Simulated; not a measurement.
`CBI` + `F[Si](F)(F)Br` → `CB(F)I` + `F[SiH](F)Br`  (redistribution)

Computed with an electronic-structure code on PBE0-D4/def2-TZVP structures; ΔE is electronic, products minus reactants. CCSD(T)/CBS adds triple-zeta CCSD(T) − MP2 to the extrapolated MP2 energy (def2 sets, frozen cores). DFT in def2-TZVPP. def2 core potentials past Kr. For Br, I outer-core shells are correlated without core-valence functions, which leaves a few kJ/mol of doubt a bond. Scalar relativity is left out up to krypton.

```json
{"level": "LDA (SPW92)", "ΔE (kcal/mol)": "-2.4", "difference from CCSD(T)/CBS": "-4.1"}
{"level": "BLYP-D4", "ΔE (kcal/mol)": "-1.4", "difference from CCSD(T)/CBS": "-3.1"}
{"level": "r2SCAN-D4", "ΔE (kcal/mol)": "0.2", "difference from CCSD(T)/CBS": "-1.5"}
{"level": "BHLYP-D4", "ΔE (kcal/mol)": "0.7", "difference from CCSD(T)/CBS": "-1.0"}
{"level": "BLYP", "ΔE (kcal/mol)": "-1.6", "difference from CCSD(T)/CBS": "-3.3"}
{"level": "r2SCANh", "ΔE (kcal/mol)": "0.5", "difference from CCSD(T)/CBS": "-1.2"}
{"level": "CCSD(T)/def2-SVP", "ΔE (kcal/mol)": "-6.1", "difference from CCSD(T)/CBS": "-7.8"}
{"level": "SCS-MP2/def2-TZVPP", "ΔE (kcal/mol)": "1.4", "difference from CCSD(T)/CBS": "-0.3"}
{"level": "CCSD/def2-TZVPP", "ΔE (kcal/mol)": "1.5", "difference from CCSD(T)/CBS": "-0.2"}
{"level": "CCSD/CBS(def2)", "ΔE (kcal/mol)": "2.0", "difference from CCSD(T)/CBS": "0.3"}
{"level": "CCSD(T)/CBS", "ΔE (kcal/mol)": "1.7", "difference from CCSD(T)/CBS": "0"}
```

Largest T1 diagnostic among the species: 0.011.

From PBE to PBE0 (25 % exact exchange), in def2-TZVPP and without D4, ΔE moves by +1.2 kcal/mol. At CCSD(T), def2-SVP lies −7.8 kcal/mol from the extrapolated value and def2-TZVPP −0.5 kcal/mol.

CCSD(T)/CBS has its own doubt, a few kJ/mol and more with outer-core shells, so smaller differences from it don't rank the levels.

Wall times of runs on species here (5 to 7 atoms): BLYP-D4/def2-TZVPP single point (4 runs), 1.2 to 3 s each; BHLYP-D4/def2-TZVPP single point (4 runs), 2 to 5.5 s each; PBE0-D4/def2-TZVP relaxation (4 runs), 11 s to 2.2 min each; PBE0-D4/def2-TZVP vibrational analysis (4 runs), 51 s to 2.6 min each. They ran on 2 threads (processor not recorded). The program was a development build.
